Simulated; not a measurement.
All-electron atom: neutral uranium in [Rn] 5f3 6d1 7s2.

Method: Dirac Kohn-Sham, PBE, spin-unpolarised, spherical densities, finite nucleus; open shells fill j = l - 1/2 first; Fermi nuclear charge, rms radius 5.8571 fm; computed with a radial shooting solver on a logarithmic mesh with Libxc functionals.

Energy parts (eV):
total: -763685.36
kinetic: 933788.23
electron-nucleus: -1969459.00
Hartree: 285003.42
exchange-correlation: -13018.01

Orbitals (lengths in bohr, moments of r in powers of bohr; r(90%) holds 90 % of the orbital's charge):
\begin{tabular}{lrrr}
orbital & occ. & eigenvalue (eV) & r(90%) \\ \hline
1s1/2 & 2 & -115644.9 & 0.0253 \\
2s1/2 & 2 & -21599.43 & 0.0895 \\
2p1/2 & 2 & -20850.28 & 0.0775 \\
2p3/2 & 4 & -17023.60 & 0.0910 \\
3s1/2 & 2 & -5451.955 & 0.217 \\
3p1/2 & 2 & -5106.200 & 0.209 \\
3p3/2 & 4 & -4224.584 & 0.235 \\
3d3/2 & 4 & -3668.541 & 0.210 \\
3d5/2 & 6 & -3489.601 & 0.217 \\
4s1/2 & 2 & -1388.513 & 0.459 \\
4p1/2 & 2 & -1231.732 & 0.462 \\
4p3/2 & 4 & -1001.916 & 0.513 \\
4d3/2 & 4 & -749.9482 & 0.521 \\
4d5/2 & 6 & -707.6630 & 0.536 \\
4f5/2 & 6 & -376.6216 & 0.546 \\
4f7/2 & 8 & -365.6076 & 0.554 \\
5s1/2 & 2 & -307.7691 & 0.943 \\
5p1/2 & 2 & -246.8014 & 0.990 \\
5p3/2 & 4 & -192.5221 & 1.10 \\
5d3/2 & 4 & -102.8361 & 1.26 \\
5d5/2 & 6 & -94.7873 & 1.31 \\
6s1/2 & 2 & -47.1957 & 2.10 \\
6p1/2 & 2 & -29.6274 & 2.38 \\
6p3/2 & 4 & -20.8160 & 2.75 \\
7s1/2 & 2 & -4.1656 & 5.99 \\
5f5/2 & 3 & -3.3796 & 2.45 \\
5f7/2 & 0 & -2.5600 & 2.57 \\
6d3/2 & 1 & -2.5243 & 5.07 \\
6d5/2 & 0 & -2.0451 & 5.48 \\
7p1/2 & 0 & -1.5548 & 8.21 \\
7p3/2 & 0 & -0.9989 & 9.67 \\
\end{tabular}

The highest occupied level is 6d3/2 at -2.524 eV. The configuration is held as typed, so some empty levels lie below it. The electron density at the nucleus is 6.135e+06 e/bohr^3. For comparison, the ionisation energy in NIST's Atomic Spectra Database is 6.194 eV (measured). In exact Kohn-Sham theory the highest level is minus the ionisation energy, but local and semilocal functionals leave it too shallow, through self-interaction and a potential that decays too fast; potentials with the right tail come closer. Summed over all electrons, <r^2> = 104.6 bohr^2, which gives a Langevin (diamagnetic) susceptibility term of -82.8 x 10^-6 cm^3/mol. The density falls to 0.001 e/bohr^3 at r = 5.37 bohr.

Beside tabulated values, note that spin-unpolarised runs miss the spin-polarisation part of the exchange energy of open shells.

Time and hardware: the calculation behind this took 0.21 s of wall time on one thread of AMD EPYC 7R43. The host was shared with other jobs, which can slow a run.
